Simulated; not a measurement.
```yaml
crystal:
  periodic: [false, false, false]
  atoms:
    - {symbol: N, position_ang: [-6.634203, -6.840524, 6.637684]}
    - {symbol: C, position_ang: [-5.072874, -5.317534, 6.177418]}
    - {symbol: N, position_ang: [-3.376073, -3.525226, 5.849909]}
    - {symbol: C, position_ang: [-1.860367, -2.880544, 4.174783]}
    - {symbol: N, position_ang: [-0.152987, -2.185057, 2.823579]}
    - {symbol: C, position_ang: [5.459283, -4.146455, -4.550512]}
    - {symbol: C, position_ang: [5.638590, -4.582951, -1.939512]}
    - {symbol: C, position_ang: [3.924676, -3.437624, -0.276183]}
    - {symbol: C, position_ang: [2.004288, -1.848505, -1.201875]}
    - {symbol: C, position_ang: [0.219538, -0.496677, 0.655065]}
    - {symbol: C, position_ang: [1.443949, 1.951194, 1.670595]}
    - {symbol: C, position_ang: [3.425080, 3.157624, 0.374692]}
    - {symbol: C, position_ang: [4.430236, 5.441494, 1.278093]}
    - {symbol: C, position_ang: [3.477426, 6.541563, 3.491333]}
    - {symbol: C, position_ang: [1.503728, 5.343237, 4.799315]}
    - {symbol: C, position_ang: [0.495482, 3.068624, 3.894348]}
    - {symbol: C, position_ang: [-2.359623, 0.036773, -0.596641]}
    - {symbol: C, position_ang: [-3.197914, 2.499156, -1.130451]}
    - {symbol: C, position_ang: [-5.548400, 2.891368, -2.303470]}
    - {symbol: C, position_ang: [-7.082934, 0.832824, -2.949536]}
    - {symbol: C, position_ang: [-6.248333, -1.635066, -2.435237]}
    - {symbol: C, position_ang: [-3.900833, -2.028261, -1.280558]}
    - {symbol: C, position_ang: [1.826580, -1.421960, -3.819928]}
    - {symbol: C, position_ang: [3.550265, -2.561653, -5.483511]}
    - {symbol: H, position_ang: [6.801793, -5.049398, -5.857451]}
    - {symbol: H, position_ang: [7.125000, -5.829511, -1.188963]}
    - {symbol: H, position_ang: [4.061140, -3.776747, 1.769855]}
    - {symbol: H, position_ang: [4.195642, 2.308783, -1.356581]}
    - {symbol: H, position_ang: [5.983154, 6.357110, 0.240633]}
    - {symbol: H, position_ang: [4.273933, 8.325919, 4.203388]}
    - {symbol: H, position_ang: [0.741545, 6.184064, 6.542261]}
    - {symbol: H, position_ang: [-1.060525, 2.163217, 4.933725]}
    - {symbol: H, position_ang: [-2.013070, 4.128203, -0.626764]}
    - {symbol: H, position_ang: [-6.180508, 4.832048, -2.703900]}
    - {symbol: H, position_ang: [-8.928892, 1.144722, -3.855083]}
    - {symbol: H, position_ang: [-7.432552, -3.267339, -2.943439]}
    - {symbol: H, position_ang: [-3.244992, -3.970122, -0.922902]}
    - {symbol: H, position_ang: [0.327976, -0.190792, -4.566238]}
    - {symbol: H, position_ang: [3.385761, -2.215994, -7.527938]}
basis:
  gaussian: {orbitals: def2-TZVP, fitting: {mean_field: def2-universal-jkfit}}
hamiltonian: {xc: {name: PBE0}, dispersion: d3bjatm}
scf: {omitted_lower_state_checks: [starts]}
```

```sh
$ dft run in.yaml --threads 2 --pin off --events-out ev --progress --plain --max-ram 32768MiB --backend cuda --devices 0, --max-vram 18GiB
```

Shortened log:

```
Functional definition: PBE0
2076 factors; integrals over basis functions are off by at most 1.1e0 eV
mean field evaluation 1: about -26143.2361 eV, gradient 1.7e2 eV
mean field evaluation 2: about -24126.3324 eV, gradient 4.2e2 eV
mean field evaluation 4: about -25484.1633 eV, gradient 3.1e2 eV
mean field evaluation 8: about -26253.9791 eV, gradient 1.1e1 eV
mean field evaluation 16: about -26257.6329 eV, gradient 7.1e-1 eV
mean field evaluation 32: about -26257.6980 eV, gradient 1.0e-2 eV
mean field -26257.69799921 eV, -964.9526033639 hartree, gradient 2.6e-6 eV, S^2 0.000000; 0 other end points of the search recorded, 0 dependent functions left out
reference -26257.69812123 eV, -964.9526078481 hartree; 81, 81 occupied and 753, 753 virtual orbitals, 2076 factors
Total energy: -26258.48145740 eV, -964.9813949214 hartree
Checks for a lower state left out: starts
```

**Question.** What is wrong with this run?

**Answer.** The coordinates are in bohr but typed as ångström. The run converged. The result belongs to that input, not to the species as meant.

Cost: the calculation behind this (39 atoms in its input) took 37 s of wall time on one NVIDIA H100 GPU, with 2 threads of AMD EPYC 7R13. The host and GPU were shared, and the program was a development build.
